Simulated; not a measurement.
MoCpCl2(py) (C₁₀H₁₀Cl₂MoN). Total charge 0; quartet. Geometry r2SCAN-D4/def2-SVP.

```xyz
24

Mo    0.791   -1.081   -0.433
C    -1.244   -1.798    0.457
C    -0.233   -2.680    0.934
C     0.324   -3.359   -0.198
C    -0.352   -2.897   -1.363
C    -1.329   -1.934   -0.966
H    -1.850   -1.130    1.072
H     0.082   -2.801    1.971
H     1.140   -4.082   -0.172
H    -0.132   -3.194   -2.388
H    -2.014   -1.403   -1.629
Cl    1.688   -0.419   -2.538
Cl    2.803   -0.982    0.841
N     0.426    1.023    0.033
C     0.660    1.511    1.271
C     0.311    2.809    1.632
C    -0.296    3.640    0.686
C    -0.517    3.139   -0.599
C    -0.139    1.831   -0.891
H     1.165    0.829    1.961
H     0.523    3.160    2.645
H    -0.581    4.664    0.943
H    -0.971    3.754   -1.381
H    -0.256    1.400   -1.890
```

In the def2 sets Mo takes a core potential; there is no spin–orbit coupling. HSE06 is defined as in plane-wave codes, on full-range PBE exchange. Single mean-field runs in def2-TZVP are fitted with def2-universal-jkfit.

Estimate the α-spin orbital energies around the gap (eV) with PBE-D4/def2-SVP, PBE-D4/def2-TZVP, r2SCAN-D4/def2-TZVP, HSE06-D4/def2-TZVP, CAM-B3LYP-D4/def2-TZVP.


```csv
orbital,PBE-D4/def2-SVP,PBE-D4/def2-TZVP,r2SCAN-D4/def2-TZVP,HSE06-D4/def2-TZVP,CAM-B3LYP-D4/def2-TZVP
HOMO−9,-7.48,-7.58,-7.90,-8.57,-10.34
HOMO−8,-7.42,-7.47,-7.73,-8.32,-10.07
HOMO−7,-7.25,-7.32,-7.59,-8.09,-9.74
HOMO−6,-6.85,-6.96,-7.22,-7.82,-9.58
HOMO−5,-6.69,-6.79,-7.06,-7.58,-9.22
HOMO−4,-6.55,-6.68,-6.94,-7.51,-9.22
HOMO−3,-5.96,-6.11,-6.34,-6.86,-8.51
HOMO−2,-4.41,-4.53,-4.87,-5.48,-7.18
HOMO−1,-4.39,-4.51,-4.85,-5.44,-7.15
HOMO,-3.81,-3.94,-4.27,-4.89,-6.60
LUMO,-2.56,-2.66,-2.63,-2.28,-0.87
LUMO+1,-2.08,-2.17,-2.04,-1.68,-0.23
LUMO+2,-1.26,-1.40,-1.28,-0.78,0.79
LUMO+3,-1.21,-1.36,-1.23,-0.75,0.80
LUMO+4,0.10,-0.20,0.19,0.13,1.17
LUMO+5,0.21,0.00,0.30,0.56,1.83
β HOMO,-5.82,-5.98,-6.19,-6.68,-8.30
β LUMO,-3.16,-3.26,-3.04,-2.71,-1.31
```

Time and hardware: 5 timed runs behind this (inputs of 24 atoms) needed 14 to 84 s of wall time each (median 15 s), on one NVIDIA H100 GPU, with 2 threads of AMD EPYC 7R13. For example: PBE-D4/def2-SVP single point, 14 s; PBE-D4/def2-TZVP single point, 14 s; r2SCAN-D4/def2-TZVP single point, 15 s; CAM-B3LYP-D4/def2-TZVP single point, 18 s. Launch command: `dft run in.yaml --threads 2 --pin off --events-out ev --progress --plain --max-ram 32768MiB --backend cuda --devices 0, --max-vram 18GiB`. Each time covers all that its run computed. The hosts and some GPUs were shared with other jobs. The program was a development build.
